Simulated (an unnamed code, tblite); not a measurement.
Series CuX(THT): vertical triplet (eV) at several levels, gas phase, relaxed structures; the unnamed code, xTB through tblite. xTB has no spin-polarisation term. Names give formal oxidation states. The structures are stationary points that may keep the symmetry of their start.

```tsv
species	state	geometry	GFN1-xTB	PBE-D4/def2-TZVP	r2SCAN-D4/def2-TZVP
Cu(THT)F (C4H8CuFS)	singlet	PBE-D4/def2-SVP	4.15	4.25	4.22
Cu(THT)(SH) (C4H9CuS2)	singlet	B3LYP-D4/def2-SVP	4.47	3.86	4.01
Cu(THT)(CN) (C5H8CuNS)	singlet	PBE-D4/def2-SVP	3.99	4.40	4.40
Cu(THT)(NH2) (C4H10CuNS)	singlet	PBE0-D4/def2-SVP	3.94	3.56	3.58
Cu(THT)(OtBu) (C8H17CuOS)	singlet	PBE-D4/def2-SVP	4.12	3.77	3.81
```

**Question.** Estimate the column for PBE0-D4/def2-TZVP.

**Answer.** Cu(THT)F (C4H8CuFS) 4.25; Cu(THT)(SH) (C4H9CuS2) 4.17; Cu(THT)(CN) (C5H8CuNS) 4.62; Cu(THT)(NH2) (C4H10CuNS) 3.69; Cu(THT)(OtBu) (C8H17CuOS) 4.01.

Over the 5 species that have every level, the mean is 4.14 at GFN1-xTB, 3.97 at PBE-D4/def2-TZVP, 4.00 at r2SCAN-D4/def2-TZVP, 4.15 at PBE0-D4/def2-TZVP.
